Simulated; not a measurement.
Values are calculated unless marked as measured or tabulated.
Species: the astatine ion At4+. Configuration: [Hg] 6p1. Level of theory: scalar-relativistic Kohn-Sham, LDA (Slater exchange, Perdew-Wang correlation), spin-polarised, spherical densities, point nucleus; open shells are filled with parallel spins first (spin-orbit coupling, left out, can overturn this in heavy ions) (a radial shooting solver on a logarithmic mesh with Libxc functionals).

Normalised radial functions P(r) = r R(r), r in bohr:

```
   r/bohr * 5p up, o 6s up (the largest magnitude, 1.21, reaches the edge; | marks zero, & curves that meet)
 0.001432                             *o
 0.001925                             * o
 0.002609                             * o
 0.003508                             |*o
 0.004717                             |*o
 0.006342                             |*o
 0.008526                             | &
  0.01146                             | o*
  0.01541                             |o   *
  0.02072                            o|     *
  0.02786                           o |       *
  0.03776                         o   |       *
  0.05076                          o  |    *
  0.06825                            &|
  0.09176                     *       |  o
   0.1234                  *          |    o
   0.1659                       *     | o
    0.223                         o   |      *
   0.2998                      o      |               *
   0.4031                            o|       *
   0.5463                 *           |        o
   0.7345  *                          |        o
   0.9875    *                     o  |
    1.328             o *             |
    1.785         o              *    |
      2.4                o           *|
    3.226                        o    *
    4.338                            o*
    5.832                             &
```

5p up: eigenvalue -159.13 eV, 3 radial nodes at r = 0.0662, 0.190, 0.459 bohr, <r> = 0.893 bohr, 90 % of the charge inside 1.28 bohr. 6s up: eigenvalue -58.718 eV, 5 radial nodes at r = 0.0176, 0.0714, 0.184, 0.410, 0.926 bohr, <r> = 1.81 bohr, 90 % of the charge inside 2.56 bohr.

Cost: the calculation behind this took 0.33 s (wall time) on one thread (processor not recorded).
